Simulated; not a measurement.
Reaction (formal exchange of groups at a Ge–F bond): `[NH2][Ge]([F])([F])[F]` + CH₄ → `[CH3][Ge]([NH2])([F])[F]` + H–F

Gas-phase electronic energies from the program, PBE0-D4/def2-TZVP geometries. CCSD(T)/CBS is the MP2 limit (def2-TZVPP, def2-QZVPP) plus CCSD(T) − MP2 in def2-TZVPP, frozen cores. This one scheme is used for every species. DFT in def2-TZVPP. HSE06 is defined as in plane-wave codes. For Ge outer-core shells are correlated without core-valence functions, which leaves a few kJ/mol of doubt a bond. Scalar relativity is left out up to krypton. One conformer a species, not always the lowest.

```json
{"level": "B97M-V", "ΔE (kJ/mol)": "77.7", "difference from CCSD(T)/CBS": "22.6"}
{"level": "PBE0-D4", "ΔE (kJ/mol)": "57.7", "difference from CCSD(T)/CBS": "2.6"}
{"level": "r2SCAN0-D4", "ΔE (kJ/mol)": "66.5", "difference from CCSD(T)/CBS": "11.4"}
{"level": "HSE06-D4", "ΔE (kJ/mol)": "57.9", "difference from CCSD(T)/CBS": "2.8"}
{"level": "BHLYP-D4", "ΔE (kJ/mol)": "68.9", "difference from CCSD(T)/CBS": "13.8"}
{"level": "PBE", "ΔE (kJ/mol)": "61.5", "difference from CCSD(T)/CBS": "6.4"}
{"level": "BLYP", "ΔE (kJ/mol)": "72.6", "difference from CCSD(T)/CBS": "17.5"}
{"level": "PBE0", "ΔE (kJ/mol)": "60.9", "difference from CCSD(T)/CBS": "5.8"}
{"level": "BHLYP", "ΔE (kJ/mol)": "73.8", "difference from CCSD(T)/CBS": "18.7"}
{"level": "CAM-B3LYP", "ΔE (kJ/mol)": "71.8", "difference from CCSD(T)/CBS": "16.7"}
{"level": "LC-ωPBE", "ΔE (kJ/mol)": "64.0", "difference from CCSD(T)/CBS": "8.9"}
{"level": "CCSD/def2-SVP", "ΔE (kJ/mol)": "81.0", "difference from CCSD(T)/CBS": "25.9"}
{"level": "CCSD(T)/def2-SVP", "ΔE (kJ/mol)": "80.8", "difference from CCSD(T)/CBS": "25.7"}
{"level": "SCS-MP2/def2-TZVPP", "ΔE (kJ/mol)": "67.6", "difference from CCSD(T)/CBS": "12.5"}
{"level": "MP2/def2-QZVPP", "ΔE (kJ/mol)": "57.2", "difference from CCSD(T)/CBS": "2.1"}
{"level": "HF/CBS(def2)", "ΔE (kJ/mol)": "88.4", "difference from CCSD(T)/CBS": "33.3"}
{"level": "CCSD(T)/CBS", "ΔE (kJ/mol)": "55.1", "difference from CCSD(T)/CBS": "0"}
```

(1) What do rigid-rotor, harmonic-oscillator terms from PBE0-D4/def2-TZVP frequencies (298.15 K, 1 bar) make of the CCSD(T)/CBS value? (An estimate is asked.)

Largest T1 diagnostic among the species: 0.012.

## Answers

(1) The program gave: ΔZPE = -2.8 kJ/mol, ΔH = +53.8 kJ/mol, ΔS = 6 J/(mol·K), ΔG = +52.1 kJ/mol.

At CCSD(T), def2-SVP lies +25.7 kJ/mol from the extrapolated value and def2-TZVPP +7.8 kJ/mol. From r2SCAN to r2SCAN0 (25 % exact exchange), in def2-TZVPP and without D4, ΔE moves by −3.4 kJ/mol.

CCSD(T)/CBS has its own doubt, a few kJ/mol and more with outer-core shells, so smaller differences from it don't rank the levels.

Wall-clock times of runs on species here (2 to 10 atoms): PBE0-D4/def2-TZVPP single point (4 runs), 0.15 to 3.3 s each on 2 to 4 threads; r2SCAN0-D4/def2-TZVPP single point (4 runs), 0.45 to 5.5 s each on 2 to 4 threads; CCSD(T)/def2-QZVPP single point (2 runs), 0.75 to 4.8 s each on 2 threads; B97M-V/def2-TZVPP single point (4 runs), 0.45 to 10 s each on 2 to 4 threads; MP2/def2-QZVPP single point (2 runs), 15 to 29 s each on 4 threads; CCSD(T)/def2-TZVPP single point (4 runs), 0.25 s to 5 min each on 2 to 4 threads. The processor was Arm Neoverse V1 (where recorded). Some hosts were shared, and the program was a development build.
